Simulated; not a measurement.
Consider the formal hydrolysis of the Hf–C bond: `C#[C][Hf]([F])([F])[F]` + H₂O → `[OH][Hf]([F])([F])[F]` + acetylene.

Calculated with an electronic-structure code (gas phase, PBE0-D4/def2-TZVP geometries, no zero-point term in ΔE). CBS: MP2 limit from def2 TZ/QZ plus the TZ coupled-cluster correction, frozen cores. This one scheme is used for every species. DFT in def2-TZVPP. B3LYP here is the variant with VWN-RPA as its local correlation; programs differ in this. HSE06 is defined as in plane-wave codes. def2 core potentials past Kr. For Hf outer-core shells are correlated without core-valence functions, which leaves a few kJ/mol of doubt a bond. One conformer a species, not always the lowest.

```tsv
level	ΔE (kJ/mol)
LDA (SPW92)	-106.6
B3LYP-D4	-104.4
r2SCAN0-D4	-102.6
revPBE	-94.0
HSE06	-98.8
BHLYP	-109.5
HF/def2-SVP	-121.7
SCS-MP2/def2-TZVPP	-99.4
```

Task: What does CCSD(T)/CBS give? (Estimate.)

Result: The calculation gave: -99.8 kJ/mol. The listed levels differ from it by -6.8, -4.6, -2.8, 5.8, 1.0, -9.7, -21.9, 0.4 kJ/mol.

Largest T1 diagnostic among the species: 0.016.

Leaving LDA and LC-ωPBE aside and taking each functional with its dispersion term where it has one, the values, not all of them listed here, spread over 19.0 kJ/mol, from CAM-B3LYP-D4 to revPBE-D4. LDA lies −9.0 kJ/mol from PBE without D4. In def2-TZVPP, CCSD(T) changes the Hartree–Fock value by +11.8 kJ/mol (the triples alone add +3.3 kJ/mol) and MP2 changes it by +10.5 kJ/mol.

CCSD(T)/CBS has its own doubt, a few kJ/mol and more with outer-core shells, so smaller differences from it don't rank the levels.

Wall times of runs on species here (3 to 7 atoms): revPBE-D4/def2-TZVPP single point (4 runs), 0.2 to 2.1 s each on 2 to 4 threads; CAM-B3LYP-D4/def2-TZVPP single point (4 runs), 0.25 to 2.9 s each on 2 to 4 threads; LC-wPBE/def2-TZVPP single point, 2.5 s on 4 threads; CCSD(T)/def2-TZVPP single point (4 runs), 0.3 s to 3.8 min each on 2 to 4 threads. They ran on Arm Neoverse V1 or Intel Xeon at 2.6 GHz (where recorded). Some hosts were shared, so the times are rough. The program was a development build.
